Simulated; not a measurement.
Program: an electronic-structure code.

The input (input.yaml):

```yaml
crystal:
  periodic: [false, false, false]
  atoms:
    - { symbol: Ta, position_ang: [-0.090442, -0.141661, -0.056375] }
    - { symbol: O, position_ang: [1.818101, -0.151208, 0.041079] }
    - { symbol: H, position_ang: [2.387276, -0.208454, 0.792963] }
    - { symbol: F, position_ang: [-0.098603, -0.155355, 1.874857] }
    - { symbol: O, position_ang: [-0.156607, -0.231345, -1.931589] }
    - { symbol: H, position_ang: [-0.187376, -0.230256, -2.869595] }
    - { symbol: O, position_ang: [-1.04663, 1.510857, 0.04967] }
    - { symbol: H, position_ang: [-1.367253, 1.974193, 0.808042] }
    - { symbol: "N", position_ang: [-1.074843, -1.851916, 0.128996] }
    - { symbol: H, position_ang: [-1.304008, -2.25434, 1.019222] }
    - { symbol: H, position_ang: [-1.402716, -2.417916, -0.630668] }
magnetization:
  spin_polarized: true
  initial_magnetization: 1
basis:
  gaussian: { orbitals: def2-SVP }
hamiltonian:
  xc: hf
md:
  timestep: 0.5
  n_steps: 25
  ensemble: nve
  temperature: 500.0
  initial_velocities: maxwell_boltzmann
  seed: 594991
```

Launched with:

```bash
$ dft run input.yaml --threads 4 --pin off --max-ram 5120MiB --backend cpu --events-out ev --progress --plain --runs-dir out
```

Problem. What does the program answer?

Solution. The input was rejected before any iteration.

```
Error: a molecule whose nuclei and cores have a total charge of 58 cannot have a net charge of 0 together with 1 unpaired electrons
```

Time and hardware: the run behind this (11 atoms in its input) lasted 0.03 s of wall time on 4 threads of Arm Neoverse V1. The host was shared, and the program was a development build.
